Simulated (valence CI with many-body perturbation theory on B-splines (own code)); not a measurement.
Values are calculated unless marked as measured or tabulated.
**Rn LXXIII: what the settings do**

Level of theory: valence CI with perturbative core correlation (CI+MBPT): four valence electrons over a frozen Dirac-Fock core [Ne], radial functions for each j: 6 s, 6 p, 5 d, 3 f, 1 g, with the one-electron correlation potential Σ1, the two-electron term Σ2, the three-electron term Σ3, Breit, model QED; selected CI, second order for the rest, scaled by the run's own slope (own B-spline code, finite nucleus).

The last digits are not significant, and no measured levels were compared; by estimate large intervals hold to a few tenths of a per cent, small ones and those within an open d or f shell to about a per cent.

The reference run has the lowest level (3s^2 3p1/2^2) J=0 and an ionisation energy of 9609.58 eV. Its largest variational space holds 10000 state functions.

Levels are named by their leading jj configuration (3d3/2^4 stands for four electrons in 3d with j = 3/2), which in mixed levels can hold well under half, so a name can repeat and another be missing.

Reference levels: (3s^2 3p1/2 3p3/2) J=1 5901060, (3s^2 3p1/2 3p3/2) J=2 5988590, (3s 3p1/2^2 3p3/2) J=2 7654970, (3s 3p1/2^2 3p3/2) J=1 7902590, (3s^2 3p1/2 3d3/2) J=2 8048830, (3s^2 3p1/2 3d3/2) J=1 8511980, (3s^2 3p1/2 3d5/2) J=2 9559650, (3s^2 3p1/2 3d5/2) J=3 9578280, (3s 3p1/2^2 3d3/2) J=1 9846910, (3s 3p1/2^2 3d3/2) J=2 9921660, (3s 3p1/2^2 3d5/2) J=3 11311800, (3s 3p1/2^2 3d5/2) J=2 11449900 cm⁻¹.

Rank these changes by the mean size of the shift of these levels, smallest first.
A. logarithmic knot step 0.27 → 0.8
B. screening of Σ1 on → off
C. Breit term on → off

B (19 cm⁻¹), A (220 cm⁻¹), C (60000 cm⁻¹).

Timing: 4 timed runs behind this needed 8 to 10 s of wall time each, on one thread of Arm Neoverse V2. The hosts were shared, so the times are rough.
